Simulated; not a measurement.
Values are calculated unless marked as measured or tabulated.
Question: Mean orbital radii <r> (bohr) of neutral radium, [Rn] 7s2, of relativity; Dirac values are averaged over j with weights 2j + 1. Spin-unpolarised spherical Kohn-Sham, PBE, point nucleus unless stated (finite: rms radius 5.7211 fm), a radial shooting solver on a logarithmic mesh with Libxc functionals. A level marked "c x" has the speed of light scaled by that factor.

| shell | non-rel. |
|---|---|
| 4s | 0.3880 |
| 4p | 0.3885 |
| 4d | 0.3874 |
| 4f | 0.3806 |
| 5s | 0.8206 |
| 5p | 0.8626 |
| 5d | 0.9847 |
| 6s | 1.880 |
| 6p | 2.143 |
| 7s | 5.225 |
| 6d (empty) | 3.598 |
| 7p (empty) | 6.680 |

Give the values at the level "Dirac".

Answer: 
shell        Dirac  change of magnitude (%)
4s          0.3436                   -11.45
4p          0.3667                    -5.62
4d          0.3845                    -0.75
4f          0.3883                    +2.02
5s          0.7323                   -10.77
5p          0.8224                    -4.66
5d          0.9979                    +1.34
6s           1.678                   -10.75
6p           2.090                    -2.49
7s           4.744                    -9.20
6d (empty)   4.324                   +20.17
7p (empty)   6.876                    +2.94

Of two timed runs behind this, the shorter took 0.1 s of wall time and the longer 0.18 s, on one thread (processor not recorded).
